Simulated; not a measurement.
A basis-limit estimate, worked out

An elementary step of C2H9AlF2O, singlet (C₂H₇AlO ([CH3][Al]([CH3])[OH]) + HF + HF → CH₄AlFO ([CH3][Al]([OH])[F]) + CH₄ + HF; bonds formed: C2–H7, H5–F8; dative contacts that become bonds: Al1–F6; bonds broken: Al1–C2, H5–F6, H7–F8). “Start” is the structure reached by relaxing down from the saddle towards the reactants; PBE0-D4/def2-TZVP structures. The saddle:

Al1  (-0.341, 0.374, -0.189)
C2  (1.540, -0.322, 0.183)
C3  (-1.220, -0.589, -1.634)
O4  (-0.269, 2.074, -0.054)
H5  (-0.617, -0.164, 2.099)
F6  (-1.333, -0.152, 1.367)
H7  (1.008, -0.123, 1.653)
F8  (0.588, -0.149, 2.610)
H9  (2.372, -0.072, 0.854)
H10  (1.851, 0.204, -0.732)
H11  (1.600, -1.393, -0.021)
H12  (-0.717, -0.420, -2.591)
H13  (-2.259, -0.268, -1.759)
H14  (-1.236, -1.669, -1.461)
H15  (-0.966, 2.668, -0.324)
(Å)

Program: an electronic-structure code. Basis: def2-TZVPP and def2-QZVPP. Cores are frozen in the correlated methods.

Energies in eV:

| quantity | saddle | start |
| --- | --- | --- |
| Hartree–Fock, triple zeta (X = 3) | -16241.63213 | -16242.03388 |
| Hartree–Fock, quadruple zeta (X = 4) | -16242.28398 | -16242.68652 |
| MP2 correlation, X = 3 | -34.13121 | -33.82595 |
| MP2 correlation, X = 4 | -36.85974 | -36.55790 |
| CCSD(T) correlation, X = 3 | -36.25235 | -35.98802 |

(1) Work out the barrier at the basis limit: extrapolate Hartree–Fock as E(X) = E∞ + A exp(−7.88 √X) and the MP2 correlation as E(X) = E∞ + B X^−2.97 (the exponents that Neese and Valeev fitted for def2-TZVPP and QZVPP), then add CCSD(T) − MP2 in triple zeta.

The T1 diagnostic stays at or below 0.011.

Answers

(1) Each step is linear, so take the differences first (saddle − start): Hartree–Fock 0.40175 (X = 3) and 0.40254 (X = 4); MP2 correlation -0.30526 and -0.30184; CCSD(T) correlation -0.26433.
Two points give E∞ = E(4) + w [E(4) − E(3)], with w = 1/(exp(7.88 (2 − √3)) − 1) = 0.1377 for Hartree–Fock and w = 1/((4/3)^2.97 − 1) = 0.7407 for the correlation.
Hartree–Fock: 0.40254 + 0.1377 × 0.00079 = 0.4026 eV.
MP2 correlation: -0.30184 + 0.7407 × 0.00342 = -0.2993 eV.
CCSD(T) − MP2: -0.26433 − (-0.30526) = 0.0409 eV.
Sum: 0.4026 + (-0.2993) + 0.0409 = 0.1442 eV, or 3.33 kcal/mol. Plain CCSD(T) in triple zeta gives 0.1374 eV, so the larger basis shifts the result by 0.0068 eV.

Labels in which every atom is bracketed show which atoms are joined, not bond orders.

For scale, one of the runs: CCSD(T)/def2-TZVPP, 323 basis functions, launched by `dft run in.yaml --threads 4 --pin off --events-out ev --progress --plain --max-ram 46080MiB --backend cuda --devices 0, --max-vram 37GiB`. Time: 8 s of wall clock on 4 CPU threads of an AMD EPYC 7R13 and a share of one NVIDIA H100; the host was shared. Peak host memory: 0.87 GiB.
